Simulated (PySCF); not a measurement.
Intended: NO, charge -1, triplet, geometry from GFN2-xTB (a state made from the parent by changing its charge; the spin is typed, not shown lowest), frozen-core DF-MP2/cc-pVDZ in PySCF.

The PySCF input:
```python
from pyscf import gto, scf, mp

mol = gto.M(
    atom='''
N    -0.000000   -0.000000   -0.690493
O     0.000000    0.000000    0.604181
''',
    basis='cc-pvdz',
    charge=-1,
    spin=2,
    verbose=3,
)

mf = scf.UHF(mol)
mf = mf.density_fit(auxbasis='def2-universal-jkfit')
mf.kernel()

pt = mf.MP2(frozen=2)
pt.kernel()
print('E(MP2) = %.10f' % pt.e_tot)
```

It wrote (shortened):

```
converged SCF energy = -129.217911435669  <S^2> = 2.0260656  2S+1 = 3.017327
E(DFUMP2) = -129.52944320475  E_corr = -0.311531769080838
E(SCS-DFUMP2) = -129.512764730815  E_corr = -0.294853295145342
E(MP2) = -129.5294432048
```

**Question.** Why isn't this the intended calculation, and what should change?

**Answer.** frozen was passed through mf.MP2(...) on a density-fitted mean field, where PySCF 2.14.0 silently drops it, so the N and O 1s electrons were correlated too. The run ends without an error, but with the wrong result: -129.52944 Eh against -129.52551 Eh for the correct input (-2.47 kcal/mol). Signs: MP2 correlation energy -0.3115 Eh in place of -0.3076 Eh. Mend: mp.MP2(mf, frozen=2).
```diff
-pt = mf.MP2(frozen=2)
+pt = mp.MP2(mf, frozen=2)
 pt.kernel()
```
